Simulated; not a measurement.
U2+, 90 electrons, occupied as [Rn] 5f4. Calculated with a radial shooting solver on a logarithmic mesh with Libxc functionals: Dirac Kohn-Sham, exchange-only PBE, spin-unpolarised, spherical densities, finite nucleus; open shells fill j = l - 1/2 first; Fermi nuclear charge, rms radius 5.8571 fm. Some entries of the table are withheld. Estimate them.

orbital,occ.,eigenvalue (hartree),r(max) (bohr),<r> (bohr)
1s1/2,2,-4250.232,0.008131,0.01366
2s1/2,2,-794.0731,0.04858,0.05655
2p1/2,2,-766.5513,0.03464,0.04577
2p3/2,4,-625.9156,0.04357,0.05599
3s1/2,2,-200.6290,0.1371,0.1472
3p1/2,2,(1),0.1268,0.1382
3p3/2,4,(2),0.1446,0.1566
3d3/2,4,-135.0953,0.1112,0.1351
3d5/2,6,-128.5182,0.1159,0.1405
4s1/2,2,-51.29263,0.3051,0.3202
4p1/2,2,-45.53343,0.3009,0.3183
4p3/2,4,-37.08739,0.3354,0.3549
4d3/2,4,-27.83040,0.3232,0.3517
4d5/2,6,-26.27641,0.3331,0.3626
4f5/2,6,-14.11133,0.2834,0.3521
4f7/2,8,-13.70661,0.2878,0.3575
5s1/2,2,-11.58764,0.6346,0.6684
5p1/2,2,-9.34846,0.6529,0.6954
5p3/2,4,-7.35498,0.7249,0.7751
5d3/2,4,-4.06616,0.7848,0.8710
5d5/2,6,-3.77206,0.8086,0.8997
6s1/2,2,-2.07333,1.361,1.491
6p1/2,2,-1.43968,(3),1.675
6p3/2,4,-1.12864,(4),1.922
5f5/2,4,(5),1.071,1.559
5f7/2,0,(6),1.095,1.621

Answer. 
(1) 3p1/2 eigenvalue (hartree): -187.9265
(2) 3p3/2 eigenvalue (hartree): -155.5261
(3) 6p1/2 r(max) (bohr): 1.490
(4) 6p3/2 r(max) (bohr): 1.692
(5) 5f5/2 eigenvalue (hartree): -0.45498
(6) 5f7/2 eigenvalue (hartree): -0.42741

Cost: the run behind this needed 0.21 s (wall time) on one thread (processor not recorded).
